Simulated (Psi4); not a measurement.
CH$_{2}$F, charge +1, singlet, at a GFN2-xTB geometry (a state made from the parent by changing its charge); Psi4 1.11 with PBE0/def2-TZVP.

Here is a job for Psi4.
```
memory 2 GB

molecule {
1 1
C    -0.58595132    0.05091825   -0.00330307
F     0.63592722   -0.05526108    0.00358479
H    -1.18862385   -0.87973611   -0.00226358
H    -1.01901322    1.07157633   -0.01018111
}

set {
  basis def2-tzvp
}

energy('pbe0')
print_variables()
```

What the program printed (banner, timings and long lists left out):

```
   => Loading Basis Set <=

    Name: DEF2-TZVP
    Role: ORBITAL
    Keyword: BASIS

         ---------------------------------------------------------
                                   SCF
               by Justin Turney, Rob Parrish, Andy Simmonett
                          and Daniel G. A. Smith
                              RKS Reference
         ---------------------------------------------------------

  ==> Geometry <==

    Molecular point group: c1
    Full point group: C1

    Geometry (in Angstrom), charge = 1, multiplicity = 1:

       Center              X                  Y                   Z               Mass
    ------------   -----------------  -----------------  -----------------  -----------------
         C           -0.671539856655     0.058355432025     0.000000000127    12.000000000000
         F            0.550358003017    -0.047824979433     0.000000000127    18.998403162730
         H           -1.274198645441    -0.872308406878     0.000000000127     1.007825032230
         H           -1.104631874354     1.079023907652    -0.000000004031     1.007825032230

  Running in c1 symmetry.

  Rotational constants: A =      8.71990  B =      1.19359  C =      1.04988 [cm^-1]
  Rotational constants: A = 261416.16134  B =  35782.84791  C =  31474.58252 [MHz]
  Nuclear repulsion =   34.053232932284558

  Charge       = 1
  Multiplicity = 1
  Electrons    = 16
  Nalpha       = 8
  Nbeta        = 8

  ==> Algorithm <==

  SCF Algorithm Type is DF.
  DIIS enabled.
  MOM disabled.
  Fractional occupation disabled.
  Guess Type is SAD.
  Energy threshold   = 1.00e-06
  Density threshold  = 1.00e-06
  Integral threshold = 1.00e-12

  ==> Primary Basis <==

  Basis Set: DEF2-TZVP
    Blend: DEF2-TZVP
    Number of shells: 30
    Number of basis functions: 74
    Number of Cartesian functions: 84
    Spherical Harmonics?: true
    Max angular momentum: 3

  ==> DFT Potential <==

   => LibXC <=

    Version 7.1.2
    S. Lehtola, C. Steigemann, M. J. T. Oliveira, and M. A. L. Marques,  SoftwareX 7, 1–5 (2018) (10.1016/j.softx.2017.11.002)

   => Composite Functional: PBE0 <=

    PBE0 Hyb-GGA Exchange-Correlation Functional

    C. Adamo and V. Barone,  J. Chem. Phys. 110, 6158 (1999) (10.1063/1.478522)
    M. Ernzerhof and G. E. Scuseria,  J. Chem. Phys. 110, 5029 (1999) (10.1063/1.478401)

    Deriv               =              1
    GGA                 =           TRUE
    Meta                =          FALSE

[...]
   @DF-RKS iter   2:  -138.65275985100843   -4.77941e-03   5.94014e-04 DIIS/ADIIS
   @DF-RKS iter   3:  -138.65279116345295   -3.13124e-05   6.59595e-04 DIIS/ADIIS
   @DF-RKS iter   4:  -138.65351419280847   -7.23029e-04   5.94302e-05 DIIS
   @DF-RKS iter   5:  -138.65351924268975   -5.04988e-06   8.00437e-06 DIIS
   @DF-RKS iter   6:  -138.65351938958057   -1.46891e-07   2.09366e-06 DIIS
   @DF-RKS iter   7:  -138.65351939885250   -9.27193e-09   4.69225e-07 DIIS
  Energy and wave function converged.

  ==> Post-Iterations <==

   Electrons on quadrature grid:
      Ntotal   =   16.0000019316 ; deviation = 1.932e-06

    Orbital Energies [Eh]
    ---------------------

    Doubly Occupied:

[...]
    Virtual:

[...]
    Final Occupation by Irrep:
              A
    DOCC [     8 ]
    NA   [     8 ]
    NB   [     8 ]

  @DF-RKS Final Energy:  -138.65351939885250

   => Energetics <=

    Nuclear Repulsion Energy =             34.0532329322845584
    One-Electron Energy =                -252.4648159398922189
    Two-Electron Energy =                  91.9699538274867621
    DFT Exchange-Correlation Energy =     -12.2118902187316198
    Empirical Dispersion Energy =           0.0000000000000000
    VV10 Nonlocal Energy =                  0.0000000000000000
    Total Energy =                       -138.6535193988524952

Computation Completed

Properties will be evaluated at   0.000000,   0.000000,   0.000000 [a0]

Properties computed using the SCF density matrix

 Multipole Moments:

 ------------------------------------------------------------------------------------
     Multipole            Electronic (a.u.)      Nuclear  (a.u.)        Total (a.u.)
 ------------------------------------------------------------------------------------

 L = 1.  Multiply by 2.5417464519 to convert [e a0] to [Debye]
 Dipole X            :          1.3568403           -2.7492636           -1.3924233
 Dipole Y            :         -0.1179066            0.2389054            0.1209987
 Dipole Z            :          0.0000000           -0.0000000           -0.0000000
 Magnitude           :                                                    1.3976706

 ------------------------------------------------------------------------------------

  Variable Map:
  ----------------------------------------------------------------------------
[...]
  Array Variable Map:
  ----------------------------------------------------------------------------
[...]
[...]
```
